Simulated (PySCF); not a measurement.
The PySCF input for B(Me)(OH)(tBu), with one C–H bond of the tert-butyl group (C10–H16) stretched to 1.8 times its normal length:
```python
from pyscf import gto, scf, mcscf
import numpy

mol = gto.Mole()
mol.atom = '''
    B     0.632947   -0.752087   -0.147463
    C     0.302061   -2.166752    0.495481
    H     0.894417   -2.959311    0.047202
    H    -0.746955   -2.434599    0.404178
    H     0.531625   -2.156380    1.559361
    O     1.761418   -0.663918   -0.855549
    H     1.976994    0.194057   -1.225613
    C    -0.355397    0.519759    0.058959
    C     0.281113    1.827833   -0.437482
    C    -1.653183    0.292431   -0.733792
    C    -0.717911    0.695588    1.540568
    H    -0.389964    2.667251   -0.260855
    H     0.479656    1.785779   -1.508516
    H     1.214103    2.030253    0.087576
    H    -1.440102    0.157734   -1.792504
    H    -2.584850   -1.302831   -0.090931
    H    -2.320546    1.146382   -0.623612
    H    -1.210662   -0.194221    1.922156
    H     0.176100    0.872620    2.134922
    H    -1.390072    1.542895    1.671655
'''
mol.basis = 'sto-3g'
mol.charge = 0
mol.spin = 0
mol.verbose = 3
mol.build()

mf = scf.RHF(mol)
mf.kernel()
mc = mcscf.CASSCF(mf, 8, 8)
mc.fix_spin_(ss=0.0)
mc.kernel()
occ = numpy.linalg.eigvalsh(mc.fcisolver.make_rdm1(mc.ci, mc.ncas, mc.nelecas))[::-1]
ss = mc.fcisolver.spin_square(mc.ci, mc.ncas, mc.nelecas)[0]
print('natural occupations', occ.round(4), ' <S^2>', round(ss, 4))
```

Problem. Estimate the nuclear repulsion energy that PySCF with CASSCF(8,8)/STO-3G returns for this input.

Solution. 312.7526 Eh

Problem. Estimate the SCF-reference dipole moment that CASSCF(8,8)/STO-3G returns for this input.

Solution. 1.94 D

Problem. Estimate the total energy that CASSCF(8,8)/STO-3G returns for this input.

Solution. -292.836861 Ha

Problem. Predict the natural occupations of the active orbitals from CASSCF(8,8)/STO-3G.

Solution. 1.98, 1.98, 1.97, 1.72, 0.28, 0.03, 0.02, 0.02

Problem. Predict the number of basis functions from CASSCF(8,8)/STO-3G.

Solution. 48

Problem. What is the computed SCF-reference Mulliken (on the basis functions themselves) charges in atom order (CASSCF(8,8)/STO-3G)?

Solution. B1 0.45, C2 -0.30, H3 0.05, H4 0.06, H5 0.05, O6 -0.37, H7 0.22, C8 -0.07, C9 -0.19, C10 -0.08, C11 -0.18, H12 0.06, H13 0.04, H14 0.05, H15 0.05, H16 -0.06, H17 0.05, H18 0.06, H19 0.05, H20 0.05
